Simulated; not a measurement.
Removal energies from the einsteinium ion Es2+, [Rn] 5f11, by Delta-SCF beside the eigenvalue of the level emptied. All-electron calculation, scalar-relativistic Kohn-Sham, r2SCAN, spin-polarised, spherical densities, finite nucleus; meta-GGA in the generalised Kohn-Sham scheme; Fermi nuclear charge, rms radius of each element as measured or else 0.836 A^(1/3) + 0.57 fm. Program: a radial shooting solver on a logarithmic mesh with Libxc functionals. Open shells are filled with parallel spins first.

removed from          final configuration  Delta-SCF (eV)  -eigenvalue (eV)
5f                              [Rn] 5f10          24.710            17.631
6p                          [Hg] 5f11 6p5          44.859            39.148
6s            [Xe] 4f14 5d10 5f11 6s1 6p6          79.072            72.692
5d             [Xe] 4f14 5d9 5f11 6s2 6p6          155.13            147.03

Cost: 5 timed runs behind this took 0.24 to 0.26 s of wall time each (median 0.26 s), on one thread (processor not recorded).
